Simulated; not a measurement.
**Nudged elastic band run: Cl₂GaH₄NS**

The input (input.yaml):

```yaml
crystal:
  periodic: [false, false, false]
  atoms:
    - { symbol: Ga, position_ang: [-0.05823, 0.136401, 0.331463] }
    - { symbol: "N", position_ang: [-0.016798, -0.17812, 2.152857] }
    - { symbol: H, position_ang: [-0.717547, -0.840216, 2.483106] }
    - { symbol: H, position_ang: [0.891209, -0.460738, 2.519004] }
    - { symbol: Cl, position_ang: [1.802212, 0.228914, -0.782303] }
    - { symbol: Cl, position_ang: [-1.878778, -0.411118, -0.738213] }
    - { symbol: S, position_ang: [-0.604688, 2.716215, 0.573722] }
    - { symbol: H, position_ang: [-1.928775, 2.49955, 0.389834] }
    - { symbol: H, position_ang: [-0.669707, 2.45071, 1.901933] }
basis:
  gaussian: { orbitals: def2-SVP }
hamiltonian:
  xc: b3lyp
  dispersion: d4
neb:
  order_check: false
  images: 7
  f_tol: 0.03
  max_iterations: 60
  final_atoms:
    - { symbol: Ga, position_ang: [-0.22505457, 0.70390062, 0.1033751] }
    - { symbol: "N", position_ang: [-0.0741865, 0.16912591, 2.13397612] }
    - { symbol: H, position_ang: [-0.76088151, -0.55651819, 2.35425173] }
    - { symbol: H, position_ang: [0.86237496, -0.19598997, 2.32403158] }
    - { symbol: Cl, position_ang: [1.78981281, 0.10159952, -0.49580364] }
    - { symbol: Cl, position_ang: [-1.85866923, -0.64918087, -0.44660946] }
    - { symbol: S, position_ang: [-0.67034587, 2.89519591, 0.13345947] }
    - { symbol: H, position_ang: [-2.00115675, 2.69463919, -0.01079906] }
    - { symbol: H, position_ang: [-0.24299534, 0.97882588, 2.73552117] }
  initial_path:
    images:
      - { positions_ang: [[-0.05823, 0.136401, 0.331463], [-0.016798, -0.17812, 2.152857], [-0.717547, -0.840216, 2.483106], [0.891209, -0.460738, 2.519004], [1.802212, 0.228914, -0.782303], [-1.878778, -0.411118, -0.738213], [-0.604688, 2.716215, 0.573722], [-1.928775, 2.49955, 0.389834], [-0.669707, 2.45071, 1.901933]] }
      - { positions_ang: [[-0.04130969, 0.10835333, 0.24534686], [-0.01088572, -0.13898151, 2.1812771], [-0.75500115, -0.7087002, 2.55977246], [0.88837099, -0.28311881, 2.59002514], [1.83925443, 0.18928792, -0.86924886], [-1.89131467, -0.30259245, -0.83752568], [-0.64540419, 2.61705077, 0.64098397], [-1.96145551, 2.52000499, 0.3851149], [-0.6033565, 2.14029396, 1.93565711]] }
      - { positions_ang: [[-0.02438937, 0.08030565, 0.15923072], [-0.00497345, -0.09984301, 2.20969719], [-0.7924553, -0.57718439, 2.63643893], [0.88553299, -0.10549963, 2.66104628], [1.87629686, 0.14966183, -0.95619471], [-1.90385133, -0.1940669, -0.93683836], [-0.68612037, 2.51788655, 0.70824593], [-1.99413602, 2.54045999, 0.38039579], [-0.53700601, 1.82987792, 1.96938123]] }
      - { positions_ang: [[-0.00746906, 0.05225798, 0.07311458], [0.00093883, -0.06070452, 2.23811729], [-0.82990945, -0.44566859, 2.71310539], [0.88269498, 0.07211956, 2.73206741], [1.91333929, 0.11003575, -1.04314057], [-1.916388, -0.08554136, -1.03615104], [-0.72683656, 2.41872232, 0.7755079], [-2.02681653, 2.56091498, 0.37567669], [-0.47065551, 1.51946188, 2.00310534]] }
      - { positions_ang: [[0.00945126, 0.02421031, -0.01300156], [0.00685111, -0.02156603, 2.26653738], [-0.8673636, -0.31415278, 2.78977186], [0.87985698, 0.24973875, 2.80308855], [1.95038172, 0.07040966, -1.13008642], [-1.92892467, 0.02298419, -1.13546372], [-0.76755274, 2.31955809, 0.84276987], [-2.05949704, 2.58136998, 0.37095759], [-0.40430502, 1.20904584, 2.03682945]] }
      - { positions_ang: [[-0.0491752, 0.19413288, 0.01609261], [-0.01340829, 0.02610695, 2.23339707], [-0.84074308, -0.37474414, 2.68089182], [0.87548647, 0.13830657, 2.68332431], [1.91023949, 0.07820712, -0.97151573], [-1.91136081, -0.14505707, -0.96325015], [-0.74325102, 2.46346755, 0.66544227], [-2.04491197, 2.60968728, 0.27551842], [-0.3639776, 1.15149085, 2.21150238]] }
      - { positions_ang: [[-0.10780166, 0.36405546, 0.04518677], [-0.0336677, 0.07377994, 2.20025675], [-0.81412256, -0.43533549, 2.57201179], [0.87111597, 0.02687439, 2.56356007], [1.87009727, 0.08600459, -0.81294503], [-1.89379695, -0.31309834, -0.79103659], [-0.71894931, 2.607377, 0.48811467], [-2.03032689, 2.63800458, 0.18007926], [-0.32365018, 1.09393586, 2.38617531]] }
      - { positions_ang: [[-0.16642812, 0.53397804, 0.07428093], [-0.0539271, 0.12145292, 2.16711644], [-0.78750203, -0.49592684, 2.46313176], [0.86674547, -0.08455779, 2.44379582], [1.82995504, 0.09380205, -0.65437434], [-1.87623309, -0.48113961, -0.61882303], [-0.69464759, 2.75128646, 0.31078707], [-2.01574182, 2.66632189, 0.0846401], [-0.28332276, 1.03638087, 2.56084824]] }
      - { positions_ang: [[-0.22505457, 0.70390062, 0.1033751], [-0.0741865, 0.16912591, 2.13397612], [-0.76088151, -0.55651819, 2.35425173], [0.86237496, -0.19598997, 2.32403158], [1.78981281, 0.10159952, -0.49580364], [-1.85866923, -0.64918087, -0.44660946], [-0.67034587, 2.89519591, 0.13345947], [-2.00115675, 2.69463919, -0.01079906], [-0.24299534, 0.97882588, 2.73552117]] }
```

Launched with:

```bash
$ dft run input.yaml --threads 4 --pin off --max-ram 5120MiB --backend cpu --events-out ev --progress --plain --runs-dir out
```

Output, in part (warnings, iteration lines, the closing report on the highest movable image, with atoms numbered from 0):

```
NEB end point (image 0): max|allowed force component| = 1.219e-2 eV/Å (the criterion of neb.relax_end_points is 1.000e-2)
NEB end point (image 8): max|allowed force component| = 1.838e-2 eV/Å (the criterion of neb.relax_end_points is 1.000e-2)
NEB iter   1: max|band force component| = 3.407e0 eV/Å  barrier→ = 1.6789 eV  barrier← = 3.0328 eV  Δτ_max = 0.2000 Å  (244 SCF iters)
NEB iter   2: max|band force component| = 1.930e0 eV/Å  barrier→ = 0.6940 eV  barrier← = 2.0479 eV  Δτ_max = 0.2000 Å  (203 SCF iters)
NEB iter   3: max|band force component| = 4.309e0 eV/Å  barrier→ = 0.2590 eV  barrier← = 1.6129 eV  Δτ_max = 0.1010 Å  (208 SCF iters)
NEB iter   4: max|band force component| = 1.314e0 eV/Å  barrier→ = 0.0975 eV  barrier← = 1.4514 eV  Δτ_max = 0.2000 Å  (201 SCF iters)
NEB iter   5: max|band force component| = 5.896e-1 eV/Å  barrier→ = 0.0802 eV  barrier← = 1.4341 eV  Δτ_max = 0.1775 Å  (204 SCF iters)
NEB iter   6: max|band force component| = 4.157e-1 eV/Å  barrier→ = 0.1163 eV  barrier← = 1.4702 eV  CI = image 3  Δτ_max = 0.0966 Å  (203 SCF iters)
NEB iter   7: max|band force component| = 1.487e-1 eV/Å  barrier→ = 0.0903 eV  barrier← = 1.4442 eV  CI = image 3  Δτ_max = 0.0463 Å  (204 SCF iters)
NEB iter   8: max|band force component| = 1.288e-1 eV/Å  barrier→ = 0.0928 eV  barrier← = 1.4467 eV  CI = image 3  Δτ_max = 0.0389 Å  (204 SCF iters)
NEB iter   9: max|band force component| = 9.414e-2 eV/Å  barrier→ = 0.0938 eV  barrier← = 1.4477 eV  CI = image 3  Δτ_max = 0.0138 Å  (200 SCF iters)
NEB iter  10: max|band force component| = 5.565e-2 eV/Å  barrier→ = 0.0930 eV  barrier← = 1.4469 eV  CI = image 3  Δτ_max = 0.0088 Å  (181 SCF iters)
NEB iter  11: max|band force component| = 3.006e-2 eV/Å  barrier→ = 0.0929 eV  barrier← = 1.4467 eV  CI = image 3  Δτ_max = 0.0062 Å  (164 SCF iters)
NEB iter  12: max|band force component| = 1.025e-2 eV/Å  barrier→ = 0.0928 eV  barrier← = 1.4467 eV  CI = image 3  Δτ_max = 0.0000 Å  (350 SCF iters)
Total energy: -89801.71546434 eV, -3300.1521735257 hartree
Atom 0 at    -0.083633     0.262940     0.156662 Å, force    -0.004717     0.000269    -0.005509 eV/Å
Atom 1 at    -0.117065     0.096910     2.069584 Å, force    -0.005494     0.006625     0.007732 eV/Å
Atom 2 at    -0.836589    -0.523072     2.445780 Å, force     0.000942     0.001213    -0.000031 eV/Å
Atom 3 at     0.770985    -0.150103     2.510350 Å, force     0.001085    -0.001870    -0.002243 eV/Å
Atom 4 at     1.858982     0.149634    -0.787409 Å, force     0.000346     0.000386     0.001814 eV/Å
Atom 5 at    -1.841239    -0.518335    -0.846528 Å, force     0.003611     0.000110    -0.000023 eV/Å
Atom 6 at    -0.575597     2.661867     0.757464 Å, force    -0.002132     0.001457    -0.000165 eV/Å
Atom 7 at    -1.912798     2.475260     0.652402 Å, force    -0.000266    -0.000362     0.001261 eV/Å
Atom 8 at    -0.444149     1.686496     1.873098 Å, force     0.006626    -0.007829    -0.002836 eV/Å
Dipole moment:    -0.211070     0.130486     0.731022 e Å
```

It converged. A vibrational analysis at the climbing image gives one clearly imaginary mode, 460i cm⁻¹: a first-order saddle point. The orbitals stay closed-shell, which can raise the energy where a bond breaks towards radicals; this wasn't checked here.

Final band (atoms are numbered from 1 in the order of the input):

```tsv
image	path coordinate (Å)	energy (kJ/mol)	S7–H9 (Å)	N2–H9 (Å)
0	0.00	0.0	1.36	2.72
1	0.36	1.1	1.36	2.37
2	0.73	4.2	1.39	2.01
3	1.09	9.0	1.49	1.63
4	1.48	-36.0	1.85	1.22
5	1.88	-105.8	2.30	1.04
6	2.27	-123.3	2.72	1.03
7	2.66	-129.2	3.06	1.02
8	3.05	-130.6	3.26	1.02
```

The run took 4.1 min on 4 threads of Intel(R) Xeon(R) Platinum 8259CL CPU @ 2.50GHz (Skylake/Cascade Lake), with other jobs on the host, peak memory 0.4 GiB.
